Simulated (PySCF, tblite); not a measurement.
## Complex of ScF3 and acetone

A gas-phase complex of ScF3 and acetone; neutral, singlet. The structure comes from a short search (4 tight-binding starts) and was relaxed by PBE0-D3(BJ)/def2-SVP; another way of binding may lie lower. No frequency run checks that it is a minimum.

Parts: 1 = ScF3 ([F][Sc]([F])[F]), atoms 1–4; 2 = acetone (CC(C)=O), atoms 5–14.

```xyz
14

F    -0.718   -0.185    1.090
Sc    0.136    0.729   -0.273
F    -0.882    2.145   -0.890
F     1.952    0.949   -0.145
C    -1.862   -1.991   -3.165
C    -1.604   -1.003   -2.082
C    -2.744   -0.440   -1.306
O    -0.448   -0.658   -1.832
H    -2.530   -1.540   -3.917
H    -2.402   -2.856   -2.747
H    -0.924   -2.313   -3.632
H    -3.723   -0.800   -1.643
H    -2.687    0.661   -1.360
H    -2.579   -0.688   -0.242
```
Atom numbers follow the order of the file, from 1.

```tsv
contact	kind (by geometry)	distance (Å)	angle (°)
Sc2···O8	bond	2.167	-
H14···F1	C–H hydrogen bond	2.343	128
H13···F3	C–H hydrogen bond	2.383	131
```

The parts are joined by the bond Sc2–O8, so these are energies of forming such bonds; deforming the relaxed parts to their shape in the adduct costs 2.8 kcal/mol, which the interaction energies leave out.

Interaction energies are complex less parts, with the parts frozen as they stand in it; counterpoise-corrected, in kcal/mol (PySCF).

**Question.** How strongly do the parts interact, level by level?

**Answer.** 
```
                level  interaction  superposition error removed
PBE0-D3(BJ)/def2-SVPD       -36.65                        -2.07
BLYP-D3(BJ)/def2-SVPD       -33.97                        -2.33
```

**Question.** What holds them together? Decompose the PBE0-D3(BJ)/def2-SVPD energy: frozen parts, their antisymmetrised product, then relaxation.

**Answer.** electrostatic -48.5, Pauli repulsion +37.5, orbital relaxation -25.4, dispersion correction -2.3 kcal/mol, which sum to the value before the counterpoise correction; the Pauli term holds the exchange-correlation of the frozen density too. Of the attraction, 64 % is electrostatic, 33 % is orbital relaxation, 3 % is dispersion correction.

The parts were also relaxed and run alone, at the levels used for the complex: shieldings by PBE0/pcSseg-1.

**Question.** How do these values change when the complex forms?

**Answer.** 
```tsv
property	alone	in the complex	change
C7–H14 bond (Å)	1.102	1.105	+0.002
shielding of Sc2 (ppm)	707.5	728.6	+21.1
shielding of O8 (ppm)	-370.0	-213.4	+156.6
shielding of H14 (ppm)	29.20	27.84	-1.36
shielding of F1 (ppm)	-52.1	24.5	+76.6
```

Cost: 4 timed runs behind this (inputs of 14 atoms) took 7.4 s to 1.7 min of wall time each, on one thread of Arm Neoverse N1. For example: PBE0/pcSseg-1 NMR shielding in PySCF, 65 s. The hosts were shared with other jobs, which can slow a run.
